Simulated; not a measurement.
Reactions of C$_{2}$H$_{4}$ClFGeSi (`F[SiH](Cl)C#[C][GeH3]`).

Calculated with an electronic-structure code (gas phase, PBE0-D4/def2-TZVP geometries, no zero-point term in ΔE). CBS: MP2 limit from def2 TZ/QZ plus the TZ coupled-cluster correction, frozen cores. This one scheme is used for every species, atoms too. DFT in def2-TZVPP. Open shells (•) are unrestricted, without spin–orbit coupling. Spin–orbit coupling would lower the free atoms: a little for C, Cl, F, Si; clearly for Ge. Elements past krypton have def2 core potentials. Bonds to Ge, Se, Te are less sure, by a few kJ/mol each and by 10 to 20 or more in all where they break to atoms, as the def2 sets lack core-valence functions. Scalar relativity is left out up to krypton. One conformer a species, not always the lowest. Close contacts that the SMILES don't draw, and that count in the energies: S···B 2.11 Å in `BCS[SiH](F)Cl`.

```tsv
reaction	r2SCAN-D4 (eV)	MP2/CBS(def2) (eV)	revPBE-D4 (eV)	CCSD(T)/CBS(def2) (eV)
`F[SiH](Cl)C#[C][GeH3]` → 2 C• + Cl• + F• + Ge• + 4 H• + Si•	38.54	39.59	37.88	38.55
`F[SiH](Cl)C#[C][GeH3]` + `C[SiH2]O[SiH2]Cl` → `C[SiH2][O][GeH3]` + `F[SiH](Cl)C#C[SiH2]Cl`	0.72	0.76	0.66	0.76
`F[SiH](Cl)C#[C][GeH3]` + H₂ → GeH₄ + `C#C[SiH](F)Cl`	-0.02	0.09	0.02	0.00
`F[SiH](Cl)C#[C][GeH3]` + `BCS` → `BCS[SiH](F)Cl` + `C#[C][GeH3]`	-0.61	-0.63	-0.71	-0.54
`F[SiH](Cl)C#[C][GeH3]` → `FC#[C][GeH3]` + `[SiH]Cl`	5.37	5.67	4.93	5.36
`F[SiH](Cl)C#[C][GeH3]` + HCl → `F[SiH](Cl)Cl` + `C#[C][GeH3]`	-0.63	-0.63	-0.58	-0.61
`F[SiH](Cl)C#[C][GeH3]` + `[GeH3][TeH]` → `[GeH3][Te][GeH3]` + `C#C[SiH](F)Cl`	-0.53	-0.61	-0.54	-0.54
`F[SiH](Cl)C#[C][GeH3]` + `C1=CN1` → `[GeH3][N]1C=C1` + `C#C[SiH](F)Cl`	0.34	0.33	0.31	0.35
`F[SiH](Cl)C#[C][GeH3]` + `C[SeH]` → `C[Se][SiH](F)Cl` + `C#[C][GeH3]`	-0.23	-0.28	-0.27	-0.25
```

Largest T1 diagnostic: 0.013, for `[SiH]Cl`.

Wall times of runs on species here (2 to 12 atoms): revPBE-D4/def2-TZVPP single point (20 runs), 0.1 to 5 s each on 2 to 4 threads, plus one NVIDIA H100 GPU for one of the runs; PBE0-D4/def2-TZVP vibrational analysis (20 runs), 0.15 s to 5.6 min each on 2 to 4 threads, plus one NVIDIA H100 GPU for 2 of the runs. They ran on various Arm Neoverse and Intel Xeon processors (where recorded). Some hosts and some GPUs were shared, so the times are rough. The program was a development build.
